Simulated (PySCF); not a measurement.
Several species in one continuum solvent.

Computed with PySCF at PBE0/pcSseg-1, non-relativistic, each on one gas-phase PBE0-D3(BJ)/def2-SVP geometry that isn't relaxed in the solvent. The solvent is an IEF-PCM continuum (Bondi radii, 1.10 Å for H, scaled by 1.2). Specific hydrogen bonds and non-electrostatic terms are outside this model.

**Question.** Order them by E(solvent) − E(gas) in chloroform (ε = 4.711), most negative first (kcal/mol).
A. `[F:1][CH:2]([F:3])[CH2:4][c:5]1[cH:6][cH:7][cH:8][cH:9][cH:10]1` with F1–C2–C4–C5 66°, C2–C4–C5–C6 106°
B. `[CH3:1][CH2:2][C@@H:3]1[CH2:4][C:5](=[O:6])[CH2:7][CH2:8][C:9]1=[O:10]` with C1–C2–C3–C4 -179°, C2–C3–C4–C5 -70°, C3–C4–C5–O6 128°, C4–C5–C7–C8 49°, C5–C7–C8–C9 -46°
C. `[CH3:1][C:2]([F:3])([F:4])[c:5]1[cH:6][cH:7][cH:8][cH:9][cH:10]1` with C1–C2–C5–C6 96° (PhCF2CH3)

**Answer.** B (-6.5), A (-3.6), C (-3.3).

| SMILES | charge | ΔE (kcal/mol) | polarisation term (kcal/mol) | HOMO shift (eV) | dipole gas (D) | dipole solvent (D) | atoms |
| --- | --- | --- | --- | --- | --- | --- | --- |
| CC[C@@H]1CC(=O)CCC1=O | 0 | -6.5 | -7.3 | +0.03 | 0.40 | 0.36 | 22 |
| FC(F)Cc1ccccc1 | 0 | -3.6 | -3.9 | +0.07 | 2.01 | 2.26 | 18 |
| CC(F)(F)c1ccccc1 | 0 | -3.3 | -3.5 | +0.03 | 2.35 | 2.75 | 18 |

The polarisation term is half the interaction of the solute with the induced surface charges.

Run times: 6 timed runs behind this (PBE0/pcSseg-1 NMR shielding; inputs of 18 to 22 atoms) took 34 to 91 s of wall time each (median 44 s), on one thread (processor not recorded).
